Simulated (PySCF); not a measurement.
# A computed series M(NCS)2

Computed with PySCF 2.14.0, PBE0, def2-SVP on the ligands, density fitting, scalar-relativistic core potentials, no spin-orbit coupling, vacuum. Each member is relaxed from one template within its symmetry. Distances are means of the shortest metal–ligand contacts, charges and spins Mulliken's; removal energies are rigid, with the ligand's formal charge and no counterpoise, so too large; for an anion taken off a cation in vacuum most of it is the attraction of opposite charges, and multiply charged cations can part far more cheaply with an electron moved from ligand to metal. lcecp potentials hold a fixed number of 4f electrons in the core, out of states, spins and gaps. Ligands: NCS thiocyanate bound by N.

| metal | basis on the metal | point group | M–NCS (Å) | charge on M (e) | dipole (D) | removal of one NCS (eV) | strongest infrared band, degenerate modes summed (cm⁻¹) | unstable modes (below −25 cm⁻¹) |
| --- | --- | --- | --- | --- | --- | --- | --- | --- |
| La | lcecp-0-SVP with ECP47 | C2v | 2.440 | 1.19 | 8.84 | 6.42 | 2100 | 0 |
| Eu | lcecp-0-SVP with ECP53 | C2v | 2.352 | 1.15 | 7.38 | 6.74 | 2102 | 0 |
| Dy | lcecp-0-SVP with ECP56 | C2v | 2.325 | 1.13 | 5.65 | 6.91 | 2101 | 0 |
| Yb | lcecp-0-SVP with ECP60 | C2v | 2.295 | 1.10 | 1.26 | 7.13 | 2105 | 0 |
| Pb | def2-SVP with ECP60 | C2v | 2.187 | 0.93 | 5.95 | 6.84 | 2108 | 0 |

Q: What does the calculation give for Nd, lcecp-0-SVP with ECP50?

A: point group: C2v, M–NCS (Å): 2.387, charge on M (e): 1.15, dipole (D): 8.40, removal of one NCS (eV): 6.58, strongest infrared band, degenerate modes summed (cm⁻¹): 2101, unstable modes (below −25 cm⁻¹): 0.
```xyz
7

Nd    0.0000    0.0000   -0.8018
N     2.1552    0.0000    0.2244
C     3.2393    0.0000    0.7361
S     4.6850    0.0000    1.4051
N    -2.1552    0.0000    0.2244
C    -3.2393    0.0000    0.7361
S    -4.6850    0.0000    1.4051
```

From La to Yb the M–NCS distance shrinks by 0.15 Å, the lanthanide contraction, and the energy to remove one NCS rises by 0.71 eV.

One start shape was tried for each, so a minimum needn't be the lowest isomer. Oxidation states forced by the potential, rare, strongly oxidising or of another configuration in reality: La(NCS)2, Nd(NCS)2, Dy(NCS)2.

Cost: 24 timed runs behind this (inputs of 7 atoms) took 0.8 s to 2.9 min of wall time each (median 39 s), on 2 threads of AMD EPYC 7R43 (Zen 3) or Arm Neoverse V1. The hosts were shared with other jobs, which can slow a run.
